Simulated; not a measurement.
`O[B](Cl)[GaH2]` + `CO[SiH3]` → `COB(O)Cl` + `[SiH3][GaH2]`  (redistribution)

Calculated with an electronic-structure code (gas phase, PBE0-D4/def2-TZVP geometries, no zero-point term in ΔE). CBS: MP2 limit from def2 TZ/QZ plus the TZ coupled-cluster correction, frozen cores. This one scheme is used for every species. DFT in def2-TZVPP. For Ga outer-core shells are correlated without core-valence functions, which leaves a few kJ/mol of doubt a bond. Scalar relativity is left out up to krypton. One conformer a species, not always the lowest.

| level | ΔE (kJ/mol) | difference from CCSD(T)/CBS |
| --- | --- | --- |
| PBE-D4 | -77.0 | -10.2 |
| r2SCAN-D4 | -76.1 | -9.3 |
| PBE0-D4 | -78.9 | -12.1 |
| PBE | -76.7 | -9.9 |
| r2SCAN | -75.9 | -9.1 |
| PBE0 | -78.6 | -11.8 |
| HF/def2-QZVPP | -68.4 | -1.6 |
| MP2/def2-QZVPP | -63.0 | 3.8 |
| MP2/CBS(def2) | -61.8 | 5.0 |
| CCSD/CBS(def2) | -67.0 | -0.2 |
| CCSD(T)/CBS | -66.8 | 0 |

Largest T1 diagnostic among the species: 0.014.

CCSD(T)/CBS has its own doubt, a few kJ/mol and more with outer-core shells, so smaller differences from it don't rank the levels.

Wall-clock times of runs on species here (7 to 9 atoms): PBE-D4/def2-TZVPP single point (4 runs), 1.3 to 2.6 s each; PBE0-D4/def2-TZVP vibrational analysis (3 runs), 41 to 80 s each. They ran on 2 to 4 threads of AMD EPYC 7R13 (where recorded). Some hosts were shared, so the times are rough. The program was a development build.
